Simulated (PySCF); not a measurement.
Compound: C6H12N (doublet state).
Z-matrix (Å and degrees, GFN2-xTB geometry), rows numbered from 1:
```
C 
C   1  1.5249
N   2  1.4487  1  109.20
C   2  1.5591  1  112.17  3   125.83
C   4  1.4785  2  116.73  1    45.74
C   5  1.4826  4   94.31  2  -117.04
C   6  1.5414  5   88.14  4    -2.41
H   1  1.0868  2  111.09  3   -61.33
H   1  1.0865  2  109.98  3   178.23
H   1  1.0864  2  109.43  3    58.07
H   2  1.0972  1  108.35  3  -116.32
H   3  1.0145  2  110.28  1    63.48
H   3  1.0139  2  110.97  1  -176.94
H   4  1.1000  2  106.10  1   175.33
H   5  1.0714  4  132.54  2    55.11
H   6  1.0962  5  115.59  4   114.26
H   6  1.0950  5  115.67  4  -119.52
H   7  1.0879  4  115.14  2    -0.06
H   7  1.0885  4  113.98  2  -126.81
```

The hyperfine couplings belong to this conformer and change with its torsions.

As a line formula: `C[C@@H](N)[C@@H]1[CH]CC1` [radical].

The calculation used UKS B3LYP, pcH-1 on C H N, non-relativistic, mean-field spin-orbit, GIAO in PySCF. Geometry: GFN2-xTB, one conformer, isolated molecule. Couplings are sensitive to structure, and on GFN2-xTB geometries they can be far from those on DFT ones. The SCF solution wasn't tested for stability.

Principal values of hyperfine tensors in MHz (contact and dipolar terms together), for some of the nuclei:

```tsv
atom	isotope	A1	A2	A3
H16	1H	113.67	114.41	126.01
H17	1H	109.01	109.84	122.08
C5	13C	15.51	16.91	253.21
H15	1H	-98.86	-61.23	-23.30
C2	13C	50.06	50.50	66.68
C6	13C	-37.47	-34.63	-32.59
C4	13C	-37.08	-35.11	-32.10
C7	13C	3.79	3.99	7.80
```

Task: Give the isotropic coupling of each nucleus in MHz and in mT (g = 2.0027), and the anisotropic part.

Result: a_iso is a third of the trace, T = A − a_iso, and a(mT) = a(MHz)/(g × 13.996).

```
atom  a_iso (MHz)  a_iso (mT)      T1      T2      T3
 H16       118.03       4.211   -4.36   -3.62    7.98
 H17       113.64       4.054   -4.64   -3.80    8.44
  C5        95.21       3.397  -79.70  -78.30  158.00
 H15       -61.13      -2.181  -37.73   -0.10   37.83
  C2        55.75       1.989   -5.69   -5.25   10.93
  C6       -34.89      -1.245   -2.57    0.27    2.31
  C4       -34.77      -1.240   -2.32   -0.35    2.66
  C7         5.19       0.185   -1.41   -1.20    2.60
```

Task: What spin density at the nucleus of H17 lies behind its contact coupling (g_N = 5.58569)?

Result: a_FC = (2μ0/3) gₑ μB g_N μN ρ(0)/(2S·h) = 800.24 MHz × g_N × ρ(0)/(2S), with ρ in bohr⁻³. With a_FC = 113.64 MHz and 2S = 1, ρ(0) = 0.02542 bohr⁻³. In magnitude that is 8.0 % of the 1/π = 0.318 of a free hydrogen atom.

Task: H14 (1H, g_N = 5.58569) isn't in the table. Its spin density at the nucleus is 0.02419 bohr⁻³. What is its contact coupling?

Result: By the same relation, a_FC = 108.1 MHz. Its full tensor has the principal values 103.59, 104.19, 116.64 MHz.

Task: Name the largest traceless tensor T of the table and describe it.

Result: C5: -79.7, -78.3, 158.0 MHz, axial, in the ratio −1:−1:+2, the form that spin in one p orbital centred on that nucleus gives.

Task: In a single crystal, with the field along each principal axis of the tensor of H17 in turn, what first-order splitting does this nucleus give (isotropic g, quadrupole terms neglected)?

Result: 2 lines (I = 1/2), spaced by |A_i|/(g × 13.996): 3.89, 3.92, 4.36 mT along the axes of A1, A2 and A3.

Time and hardware: the PySCF run behind this (19 atoms in its input) took 76 s (wall time) on one thread of Arm Neoverse V1, with a peak memory of 0.98 GiB. The host was shared, so the time is rough.
